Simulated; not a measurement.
Mulliken charges of `N#C[Si](Cl)Cl` radical from r2SCAN/def2-TZVPP (PBE0-D4/def2-TZVP geometry).

```
atom   x (Å)   y (Å)   z (Å)  charge (e)
  N1   1.202  -1.321   1.494      -0.056
  C2   0.680  -0.711   0.666      -0.189
 Si3  -0.020   0.182  -0.780       0.574
 Cl4  -1.953  -0.397  -0.998      -0.165
 Cl5   0.141   2.174  -0.423      -0.165
```

By hand: the dipole of these point charges (1 e Å = 4.8032 D).

Σ q r = (0.092, 0.020, -0.423) e Å, of length 0.433 e Å = 2.08 D.

How does the dipole of the full density compare? (Best estimate.)

The calculation gave: (-0.183, 0.251, -0.456) e Å, 2.65 D; the point charges give 0.78 times that, at 41° from its direction.

Point charges leave out the atoms' own dipoles, such as those of lone pairs, and Mulliken's split depends on the basis, so the two needn't agree.

Wall-clock times of runs on this molecule (5 atoms): PBE0-D4/def2-TZVPP single point, 3.4 s; PBE0-D4/def2-TZVP relaxation, 24 s; PBE0-D4/def2-TZVP vibrational analysis, 63 s. They ran on 4 threads (processor not recorded). The program was a development build.
